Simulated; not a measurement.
Input:

```yaml
crystal:
  periodic: [false, false, false]
  atoms:
    - { symbol: Ge, position_ang: [-1.228301, -0.708118, -0.161815] }
    - { symbol: H, position_ang: [1.494017, -1.057485, 0.463823] }
    - { symbol: H, position_ang: [-0.44124, -1.260896, -1.348187] }
    - { symbol: H, position_ang: [-0.889646, -1.410049, 1.16171] }
    - { symbol: H, position_ang: [-2.744075, -0.773473, -0.4202] }
    - { symbol: H, position_ang: [1.411728, 1.576534, -0.452437] }
    - { symbol: O, position_ang: [-0.752178, 1.061926, -0.074425] }
    - { symbol: H, position_ang: [1.808144, -0.44071, 0.338821] }
    - { symbol: F, position_ang: [2.312149, 1.584265, -0.300843] }
    - { symbol: H, position_ang: [-0.970698, 1.428006, 0.793553] }
basis:
  gaussian: { orbitals: def2-SVP }
hamiltonian:
  xc: r2scan
  dispersion: d4
relax:
  f_tol: 0.03
  max_steps: 50
output:
  orbitals: {}
```

Launched with:

```bash
$ dft run input.yaml --threads 2 --pin off --max-ram 3072MiB --backend cpu --events-out ev --progress --plain --runs-dir out
```

Hardware: 2 threads of Intel(R) Xeon(R) Platinum 8488C (Sapphire Rapids), with other jobs on the host.

Roughly how long does this run take, and how much memory?

67 s, with a peak of 0.17 GiB, for 25 ionic steps.
